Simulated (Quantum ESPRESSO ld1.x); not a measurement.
Results of a calculation; reference values are marked as such.
All-electron atom: Np III in [Xe] 4f14 5d10 5f5 6s1 6p6 7p1 (not the ground configuration). Code: ld1.x of Quantum ESPRESSO 7.5. Model: Dirac Kohn-Sham, LDA (Slater exchange, Perdew-Zunger correlation), spin-unpolarised, spherical densities, point nucleus; open shells are shared between the two j in proportion to 2j + 1.

Normalised radial functions P(r) = r R(r) (large component), r in bohr:

r,6p1/2,6p3/2,5f5/2
0.0006333,0.0078,0.0005,0.0000
0.0007432,0.0090,0.0007,0.0000
0.0008721,0.0103,0.0010,0.0000
0.001032,0.0119,0.0013,0.0000
0.001211,0.0138,0.0018,0.0000
0.001421,0.0160,0.0024,0.0000
0.001667,0.0186,0.0032,0.0000
0.001956,0.0216,0.0043,0.0000
0.002296,0.0253,0.0057,0.0000
0.002694,0.0296,0.0075,0.0000
0.003162,0.0348,0.0099,0.0000
0.00374,0.0414,0.0133,0.0000
0.004389,0.0488,0.0174,0.0000
0.005151,0.0575,0.0226,0.0000
0.006045,0.0677,0.0292,0.0000
0.007093,0.0795,0.0375,0.0000
0.008324,0.0930,0.0477,0.0001
0.009768,0.1079,0.0600,0.0001
0.01146,0.1240,0.0745,0.0002
0.01356,0.1413,0.0918,0.0004
0.01591,0.1569,0.1098,0.0008
0.01867,0.1699,0.1281,0.0013
0.02191,0.1775,0.1450,0.0022
0.02572,0.1768,0.1578,0.0038
0.03018,0.1640,0.1631,0.0064
0.03542,0.1355,0.1566,0.0106
0.04156,0.0890,0.1342,0.0173
0.04916,0.0208,0.0903,0.0285
0.05769,-0.0580,0.0288,0.0447
0.0677,-0.1401,-0.0474,0.0684
0.07945,-0.2093,-0.1271,0.1018
0.09324,-0.2451,-0.1930,0.1464
0.1094,-0.2279,-0.2236,0.2029
0.1284,-0.1470,-0.1999,0.2690
0.1507,-0.0094,-0.1135,0.3390
0.1782,0.1621,0.0312,0.4050
0.2092,0.2968,0.1824,0.4450
0.2455,0.3448,0.2918,0.4454
0.2881,0.2677,0.3068,0.3906
0.338,0.0705,0.2014,0.2725
0.3967,-0.1893,-0.0046,0.0935
0.4655,-0.4158,-0.2443,-0.1309
0.5463,-0.5101,-0.4238,-0.3733
0.6462,-0.4038,-0.4574,-0.6099
0.7584,-0.1207,-0.3075,-0.7843
0.8899,0.2575,-0.0145,-0.8867
1.044,0.6178,0.3363,-0.9114
1.226,0.8629,0.6452,-0.8670
1.438,0.9449,0.8359,-0.7714
1.688,0.8730,0.8783,-0.6456
1.981,0.6982,0.7891,-0.5091
2.343,0.4763,0.6077,-0.3711
2.749,0.2864,0.4125,-0.2563
3.227,0.1481,0.2433,-0.1641
3.786,0.0649,0.1234,-0.0964
4.443,0.0235,0.0528,-0.0511
5.214,0.0069,0.0186,-0.0239
6.119,0.0015,0.0052,-0.0095
7.181,0.0003,0.0011,-0.0031
8.494,0.0000,0.0002,-0.0008
9.968,0.0000,0.0000,-0.0002
11.7,0.0000,0.0000,0.0000
13.73,0.0000,0.0000,0.0000

6p1/2: eigenvalue -47.640 eV, 4 radial nodes at r = 0.0514, 0.152, 0.354, 0.800 bohr, <r> = 1.60 bohr, 90 % of the charge inside 2.29 bohr. 6p3/2: eigenvalue -37.782 eV, 4 radial nodes at r = 0.0615, 0.172, 0.395, 0.896 bohr, <r> = 1.82 bohr, 90 % of the charge inside 2.62 bohr. 5f5/2: eigenvalue -20.748 eV, 1 radial node at r = 0.425 bohr, <r> = 1.36 bohr, 90 % of the charge inside 2.18 bohr.

Run time: the run behind this took 0.91 s (wall time) on one thread (processor not recorded).
